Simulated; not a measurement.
Reactions of C2H3ClIInO (`C=[C](I)[In]([OH])[Cl]`).

Gas-phase electronic energies from the program, PBE0-D4/def2-TZVP geometries. CCSD(T)/CBS is the MP2 limit (def2-TZVPP, def2-QZVPP) plus CCSD(T) − MP2 in def2-TZVPP, frozen cores. This one scheme is used for every species. Elements past krypton have def2 core potentials. For I, In outer-core shells are correlated without core-valence functions, which leaves a few kJ/mol of doubt a bond. One conformer a species, not always the lowest. Close contacts that the SMILES don't draw, and that count in the energies: Al···I 2.94 Å in `C=C(I)[CH2][AlH2]`.

```csv
reaction,HF/CBS(def2) (kcal/mol),CCSD(T)/CBS(def2) (kcal/mol)
`C=[C](I)[In]([OH])[Cl]` + CH₃SH → `[CH3][In]([OH])[Cl]` + `C=C(S)I`,2.1,-0.7
`C=[C](I)[In]([OH])[Cl]` + NH₃ → `C=C(N)I` + `[OH][InH][Cl]`,5.6,10.3
`C=[C](I)[In]([OH])[Cl]` + `CBCC` → `C[CH2][In]([OH])[Cl]` + `C=C(I)BC`,-3.7,-5.2
`C=[C](I)[In]([OH])[Cl]` + CH₄ → `[OH][InH][Cl]` + `C=C(C)I`,2.2,6.0
`C=[C](I)[In]([OH])[Cl]` + `CN(C)[CH2][AlH2]` → `C[N](C)[In]([OH])[Cl]` + `C=C(I)[CH2][AlH2]`,-13.1,-18.4
`C=[C](I)[In]([OH])[Cl]` + `CO[SiH3]` → `[OH][In]([Cl])[O][SiH3]` + `C=C(C)I`,-26.7,-26.3
`C=[C](I)[In]([OH])[Cl]` + CH₃NH₂ → `C=C(I)NC` + `[OH][InH][Cl]`,2.8,4.5
```

Largest T1 diagnostic: 0.015, for `[OH][InH][Cl]`.

Wall-clock times of runs on species here: CCSD(T)/def2-TZVPP single point (19 runs), 0.55 s to 7.1 min each. They ran on 2 to 4 threads of various AMD EPYC, Arm Neoverse and Intel Xeon processors (where recorded), plus one NVIDIA H100 GPU for 2 of the runs. Some shared hosts and GPUs; development build.
